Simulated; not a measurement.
Bi+, 82 electrons, occupied as [Hg] 6p2.

All-electron calculation, non-relativistic Kohn-Sham, LDA (Slater exchange, Perdew-Wang correlation), spin-unpolarised, spherical densities, point nucleus; relativity is left out, which matters for an element this heavy. Program: a radial shooting solver on a logarithmic mesh with Libxc functionals.

Energy parts (hartree):
| part | energy |
|---|---|
| total | -20090.0775 |
| kinetic | 20083.7179 |
| electron-nucleus | -47778.8115 |
| Hartree | 7965.6763 |
| exchange-correlation | -360.6602 |

Orbitals (lengths in bohr, moments of r in powers of bohr; <r^-3> diverges for s and p1/2; r(90%) holds 90 % of the orbital's charge):
| orbital | occ. | eigenvalue (hartree) | r(90%) | <r^-3> | <1/r> | <r> |
|---|---|---|---|---|---|---|
| 1s | 2 | -2975.848 | 0.0324 | - | 82.40 | 0.01824 |
| 2s | 2 | -503.2472 | 0.117 | - | 19.44 | 0.07667 |
| 2p | 6 | -485.0129 | 0.104 | 20360 | 19.49 | 0.06472 |
| 3s | 2 | -120.9101 | 0.281 | - | 7.571 | 0.1927 |
| 3p | 6 | -112.1795 | 0.272 | 4490 | 7.532 | 0.1832 |
| 3d | 10 | -95.82860 | 0.246 | 806.2 | 7.472 | 0.1595 |
| 4s | 2 | -27.36614 | 0.600 | - | 3.346 | 0.4203 |
| 4p | 6 | -23.51444 | 0.610 | 1090 | 3.263 | 0.4224 |
| 4d | 10 | -16.38060 | 0.631 | 175.4 | 3.092 | 0.4255 |
| 4f | 14 | -6.67849 | 0.680 | 40.74 | 2.791 | 0.4319 |
| 5s | 2 | -4.90684 | 1.32 | - | 1.447 | 0.9246 |
| 5p | 6 | -3.58839 | 1.42 | 211.1 | 1.342 | 0.9883 |
| 5d | 10 | -1.43291 | 1.81 | 23.49 | 1.081 | 1.212 |
| 6s | 2 | -0.69579 | 3.44 | - | 0.5334 | 2.373 |
| 6p | 2 | -0.43049 | 4.19 | 20.45 | 0.4405 | 2.850 |

The highest occupied level is 6p at -11.714 eV. For comparison, the ionisation energy in NIST's Atomic Spectra Database is 16.703 eV (measured). In exact Kohn-Sham theory the highest level is minus the ionisation energy, but local and semilocal functionals leave it too shallow, through self-interaction and a potential that decays too fast; potentials with the right tail come closer. Summed over all electrons, <r^2> = 63.95 bohr^2, which gives a Langevin (diamagnetic) susceptibility term of -50.7 x 10^-6 cm^3/mol. Virial ratio -V/T = 2.00032.

Beside tabulated values, note that spin-unpolarised runs miss the spin-polarisation part of the exchange energy of open shells.

The run behind this took 0.09 s of wall time on one thread (processor not recorded).
